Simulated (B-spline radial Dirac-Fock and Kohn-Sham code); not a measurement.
Compton profile of Ac²⁴⁺

System: Ac²⁴⁺, [Kr] 4d10 4f14 5s2 5p3.

Input of the calculation (task.json; shells as n, l, electrons):

```json
{"items": [{
  "Z": 89,
  "q": 24,
  "cfg": [[1, 0, 2], [2, 0, 2], [2, 1, 6], [3, 0, 2], [3, 1, 6], [3, 2, 10], [4, 0, 2], [4, 1, 6], [4, 2, 10], [4, 3, 14], [5, 0, 2], [5, 1, 3]],
  "A": 227,
  "rrms": 5.6697,
  "do": ["scatter"],
  "s": [0.0, 0.05, 0.1, 0.15, 0.2, 0.25, 0.3, 0.35, 0.4, 0.45, 0.5, 0.6, 0.7, 0.8, 0.9, 1.0, 1.1, 1.2, 1.4, 1.6, 1.8, 2.0, 2.5, 3.0, 3.5, 4.0, 5.0, 6.0],
  "pz": [0, 0.1, 0.14, 0.21, 0.3, 0.44, 0.64, 0.93, 1.3, 2.0, 2.8, 4.1, 5.9, 8.6, 12.0, 18.0, 26.0, 38.0, 55.0, 80.0, 120.0],
  "hv_scatter": [1000, 5000, 8047.8, 10000, 20000, 30000, 50000, 500000]
}]}
```

Launch: `python xray_run.py task.json out`

Model: the impulse approximation on Dirac-Fock densities. Program: an atomic code on a B-spline grid. pz is in atomic units of momentum; subshell profiles are per electron, for a selection of subshells; open shells are spread over both j values by their weights.

```
  pz   J total   J 3p3/2   J 3d3/2   J 4f5/2   J 5p3/2
   0     3.718    0.0395    0.0254    0.0488     0.157
 0.3     3.705    0.0395    0.0254    0.0488     0.157
0.44     3.689    0.0395    0.0254    0.0488     0.156
0.64     3.658    0.0395    0.0254    0.0488     0.156
0.93     3.592    0.0395    0.0254    0.0488     0.153
 1.3     3.481    0.0395    0.0254    0.0488     0.146
   2     3.216    0.0394    0.0254    0.0488     0.116
 2.8     2.907    0.0392    0.0254    0.0487    0.0675
 4.1     2.514    0.0384    0.0254    0.0479    0.0209
 5.9     2.014    0.0356    0.0252    0.0431    0.0154
 8.6     1.285    0.0280    0.0243    0.0290   0.00547
  12    0.7539    0.0162    0.0213    0.0133   0.00165
  18    0.3579   0.00398    0.0130   0.00265  0.000884
  26    0.1616   0.00169   0.00481  0.000314  0.000133
  38   0.06308   0.00132  0.000901  1.88e-05  9.98e-05
  55   0.02299  0.000437  9.99e-05    < 1e-6  3.62e-05
  80  0.008027  7.32e-05  7.26e-06    < 1e-6  6.03e-06
 120  0.002379  6.95e-06    < 1e-6    < 1e-6    < 1e-6
```

J(0) = 3.718. The 5s1/2 subshell gives the largest part, 12 %.

Mean momentum ⟨p⟩ by subshell (a.u.): 1s1/2 105, 2s1/2 37.2, 2p1/2 48.4, 2p3/2 39.8, 3s1/2 18.6, 3p1/2 22.1, 3p3/2 19.5, 3d3/2 23.4, 3d5/2 22.6, 4s1/2 9.92, 4p1/2 11.2, 4p3/2 10.1, 4d3/2 11.4, 4d5/2 11.0, 4f5/2 12.1, 4f7/2 11.9, 5s1/2 5.44, 5p1/2 5.92, 5p3/2 5.53.
